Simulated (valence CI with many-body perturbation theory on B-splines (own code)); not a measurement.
# Energy levels of Th LI

Computed by configuration interaction combined with many-body perturbation theory (CI+MBPT): four valence electrons over a frozen Dirac-Fock core [Kr], radial functions for each j: 7 s, 7 p, 8 d, 6 f, 4 g, 1 h, with the one-electron correlation potential Σ1, the two-electron term Σ2, the three-electron term Σ3, Breit, model QED; selected CI, second order for the rest, scaled by the run's own slope (own B-spline code, finite nucleus).

The last digits are not significant, and no measured levels were compared; by estimate large intervals hold to a few tenths of a per cent, small ones and those within an open d or f shell to about a per cent. The list stops below the first excitations out of the core. Only levels of the ground parity were solved; by the run's estimate the other parity begins above the list, which can be wrong where configurations are misplaced.

Levels 1 to 31 of 31, with energies above the lowest level, (4d3/2^4) J=0. "Leading %" is the weight of the configuration and term that name the level; weights of strongly mixed levels are sums over their largest components and can fall short, so below about 35 % the name and the second component can differ from the true leading terms, or belong to a minority configuration. In the jj column 3d3/2^4 stands for four electrons in 3d with j = 3/2. Lifetimes count E1, E2, E3, M1 and M2 decay at the calculated energies, and are blank where another channel may lead or the interval is too uncertain; long ones can be off by a factor of two.

| No. | Configuration | Term | J | E (eV) | Leading % | Lifetime | g | Second component | Leading jj |
| --- | --- | --- | --- | --- | --- | --- | --- | --- | --- |
| 1 | 4d4 | 3P | 0 | 0.00 | 61 |  |  | 24 % 4d4 5D | 4d3/2^4 (99 %) |
| 2 | 4d4 | 5D | 1 | 47.03 | 55 | 773 ns | 1.494 | 45 % 4d4 3P | 4d3/2^3 4d5/2 (99 %) |
| 3 | 4d4 | 3F | 4 | 53.62 | 28 |  | 1.056 | 26 % 4d4 1G | 4d3/2^3 4d5/2 (99 %) |
| 4 | 4d4 | 5D | 2 | 55.16 | 27 | 210 μs | 1.182 | 20 % 4d4 1D | 4d3/2^3 4d5/2 (97 %) |
| 5 | 4d4 | 3F | 3 | 56.71 | 31 |  | 1.100 | 20 % 4d4 3G | 4d3/2^3 4d5/2 (98 %) |
| 6 | 4d4 | 5D | 2 | 98.54 | 58 | 461 ns | 1.325 | 14 % 4d4 3P | 4d3/2^2 4d5/2^2 (98 %) |
| 7 | 4d4 | 5D | 0 | 98.64 | 67 | 343 ns |  | 24 % 4d4 1S | 4d3/2^2 4d5/2^2 (99 %) |
| 8 | 4d4 | 3H | 4 | 100.51 | 40 | 766 ns | 1.138 | 33 % 4d4 5D | 4d3/2^2 4d5/2^2 (99 %) |
| 9 | 4d4 | 5D | 3 | 101.17 | 48 | 775 ns | 1.191 | 28 % 4d4 3G | 4d3/2^2 4d5/2^2 (97 %) |
| 10 | 4d4 | 3H | 5 | 103.45 | 66 | 1.58 μs | 1.083 | 34 % 4d4 3G | 4d3/2^2 4d5/2^2 (100 %) |
| 11 | 4d4 | 1I | 6 | 105.34 | 55 | 3.08 ms | 1.067 | 44 % 4d4 3H | 4d3/2^2 4d5/2^2 (100 %) |
| 12 | 4d4 | 3D | 1 | 105.81 | 45 | 838 ns | 1.042 | 38 % 4d4 3P | 4d3/2^2 4d5/2^2 (98 %) |
| 13 | 4d4 | 3F | 3 | 107.24 | 45 | 1.21 μs | 1.050 | 22 % 4d4 3G | 4d3/2^2 4d5/2^2 (99 %) |
| 14 | 4d4 | 3G | 4 | 108.00 | 52 | 3.88 μs | 1.033 | 41 % 4d4 1G | 4d3/2^2 4d5/2^2 (99 %) |
| 15 | 4d4 | 3F | 2 | 108.68 | 34 | 2.55 μs | 1.069 | 29 % 4d4 3P | 4d3/2^2 4d5/2^2 (99 %) |
| 16 | 4d4 | 3F | 2 | 115.10 | 53 | 711 ns | 0.966 | 28 % 4d4 3P | 4d3/2^2 4d5/2^2 (99 %) |
| 17 | 4d4 | 3F | 4 | 117.60 | 64 | 2.61 μs | 1.174 | 30 % 4d4 1G | 4d3/2^2 4d5/2^2 (99 %) |
| 18 | 4d4 | 1D | 2 | 124.14 | 49 | 12.9 μs | 1.092 | 25 % 4d4 3P | 4d3/2^2 4d5/2^2 (97 %) |
| 19 | 4d4 | 1S | 0 | 132.84 | 54 | 2.70 μs |  | 46 % 4d4 3P | 4d3/2^2 4d5/2^2 (95 %) |
| 20 | 4d4 | 5D | 4 | 152.16 | 42 | 382 ns | 1.179 | 24 % 4d4 3H | 4d3/2 4d5/2^3 (98 %) |
| 21 | 4d4 | 3F | 3 | 152.64 | 40 | 343 ns | 1.224 | 35 % 4d4 5D | 4d3/2 4d5/2^3 (99 %) |
| 22 | 4d4 | 3D | 1 | 155.21 | 44 | 282 ns | 1.049 | 30 % 4d4 3P | 4d3/2 4d5/2^3 (99 %) |
| 23 | 4d4 | 3G | 5 | 156.33 | 66 | 684 ns | 1.136 | 34 % 4d4 3H | 4d3/2 4d5/2^3 (100 %) |
| 24 | 4d4 | 3H | 6 | 156.85 | 55 | 827 ns | 1.085 | 44 % 4d4 1I | 4d3/2 4d5/2^3 (100 %) |
| 25 | 4d4 | 3F | 2 | 160.16 | 45 | 446 ns | 1.057 | 36 % 4d4 3P | 4d3/2 4d5/2^3 (98 %) |
| 26 | 4d4 | 3D | 3 | 161.23 | 37 | 590 ns | 1.086 | 29 % 4d4 1F | 4d3/2 4d5/2^3 (99 %) |
| 27 | 4d4 | 1S | 0 | 164.69 | 68 | 755 ns |  | 27 % 4d4 3P | 4d3/2 4d5/2^3 (93 %) |
| 28 | 4d4 | 3P | 1 | 168.44 | 86 | 497 ns | 1.389 | 10 % 4d4 3D | 4d3/2 4d5/2^3 (99 %) |
| 29 | 4d4 | 3F | 3 | 168.67 | 62 | 688 ns | 1.057 | 34 % 4d4 1F | 4d3/2 4d5/2^3 (100 %) |
| 30 | 4d4 | 1G | 4 | 169.16 | 62 | 653 ns | 1.052 | 24 % 4d4 3F | 4d3/2 4d5/2^3 (99 %) |
| 31 | 4d4 | 1D | 2 | 170.64 | 54 | 700 ns | 1.117 | 26 % 4d4 3P | 4d3/2 4d5/2^3 (96 %) |

The ionisation energy to 4d3 2D_3/2 of the next ion comes out as 2865.6 eV (NIST: 2864 ± 4 eV (theoretical)). All 31 levels together are meant to be complete up to 176.62 eV.

Run time: the run behind this needed 41 s on one thread of Arm Neoverse V2. The host was shared, so the time is rough.
